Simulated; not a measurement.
Program: an electronic-structure code.

Input:

```yaml
crystal:
  periodic: [false, false, false]
  atoms:
    - { symbol: C, position_ang: [-1.211115, 1.974236, -0.727751] }
    - { symbol: Si, position_ang: [-0.304859, 0.80901, 0.437793] }
    - { symbol: C, position_ang: [0.427679, -0.715687, -0.432581] }
    - { symbol: Si, position_ang: [1.18659, -2.128086, 0.59053] }
    - { symbol: Se, position_ang: [0.385075, -0.87961, -2.217281] }
    - { symbol: H, position_ang: [-0.534589, 2.324711, -1.532767] }
    - { symbol: H, position_ang: [-2.069398, 1.461509, -1.2067] }
    - { symbol: H, position_ang: [-1.590256, 2.855581, -0.171354] }
    - { symbol: H, position_ang: [-1.215255, 0.298899, 1.530915] }
    - { symbol: H, position_ang: [0.84668, 1.503797, 1.126516] }
    - { symbol: H, position_ang: [0.125934, -3.179071, 0.798008] }
    - { symbol: H, position_ang: [1.615114, -1.628549, 1.948041] }
    - { symbol: H, position_ang: [2.3586, -2.731439, -0.128571] }
basis:
  gaussian: { orbitals: def2-SVP }
hamiltonian:
  xc: pbe
neb:
  order_check: false
  images: 2
  f_tol: 0.03
  max_iterations: 8
  initial_path: idpp
  climbing: true
  final_atoms:
    - { symbol: C, position_ang: [-1.211115, 1.974236, -0.727751] }
    - { symbol: Si, position_ang: [-0.304859, 0.80901, 0.437793] }
    - { symbol: C, position_ang: [0.427679, -0.715687, -0.432581] }
    - { symbol: Si, position_ang: [1.18659, -2.128086, 0.59053] }
    - { symbol: Se, position_ang: [0.385075, -0.87961, -2.217281] }
    - { symbol: H, position_ang: [-0.534589, 2.324711, -1.532767] }
    - { symbol: H, position_ang: [-2.069398, 1.461509, -1.2067] }
    - { symbol: H, position_ang: [-1.590256, 2.855581, -0.171354] }
    - { symbol: H, position_ang: [-1.215255, 0.298899, 1.530915] }
    - { symbol: H, position_ang: [0.84668, 1.503797, 1.126516] }
    - { symbol: H, position_ang: [0.125934, -3.179071, 0.798008] }
    - { symbol: H, position_ang: [1.615114, -1.628549, 1.948041] }
    - { symbol: H, position_ang: [2.3586, -2.731439, -0.128571] }
```

Launched with:

```bash
$ dft run input.yaml --threads 2 --pin off --max-ram 3072MiB --backend cpu --events-out ev --progress --plain --runs-dir out
```

**Question.** What happens when this is run?

**Answer.** The input was rejected before any iteration.

```
Error: invalid value for `neb.final_atoms`: is identical to crystal.atoms — the two endpoints must differ for a path to exist
```

Timing: the PBE/def2-SVP path search behind this (13 atoms in its input) lasted 0.04 s of wall time on 2 threads of Arm Neoverse N1. The host was shared, so the time is rough. The program was a development build.
